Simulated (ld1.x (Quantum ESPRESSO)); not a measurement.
Configuration tests for zinc (Zn) (TM semilocal)

ld1.x (Quantum ESPRESSO) 7.5 input, shortened:

```
&input
   title='Zn', zed=30., rel=1, dft='PBE', iswitch=3,
   config='[Ar] 3d10 4s1.5 4p0'
 /
 &inputp
   pseudotype=1, tm=.true., lloc=0,
   nlcc=.true., new_core_ps=.true.
 /
3
3P  2  1   6.00   0.00  0.70  0.70  0.0
3D  3  2  10.00   0.00  0.95  0.95  0.0
3S  1  0   2.00   0.00  1.05  1.05  0.0
 &test
   configts(1)='3s2 3p6 3d10 4s1.5 4p0'
 /
```

Occupied shells without a wave of their own: 4s. They enter only through the test configuration that unscreens the potential, and ld1.x also counts them in the model core charge.

Energies are relative to the spin-unpolarised reference configuration 3s2 3p6 3d10 4s1.5 4p0; without spin polarisation the order of configurations can differ from experiment.

ld1.x takes every shell without a wave as core, so the model core holds the 4s electrons as well and exchange and correlation see them twice. This cancels in the reference configuration, but the file is broken for other ones, and its errors say nothing about a proper core correction.

```tsv
valence configuration	charge	ΔE all-electron (eV)	error AE − PS (meV)
3s2 3p6 3d10 4s2 4p0	0	-3.941	+363
3s2 3p6 3d10 4s1 4p0	+1	5.948	-545
3s2 3p6 3d10 4s0 4p0	+2	24.390	-2229
3s2 3p6 3d10 4s0 4p1	+1	12.272	-1669
3s2 3p6 3d10 4s1 4p1	0	1.146	-480
3s2 3p6 3d10 4s0 4p2	0	6.617	-1530
3s2 3p6 3d9 4s2 4p0	+1	13.960	+661
```

The potential misses its own reference levels by up to 0.9 eV.

Run time: the run behind this took 1.6 s on one thread (processor not recorded).
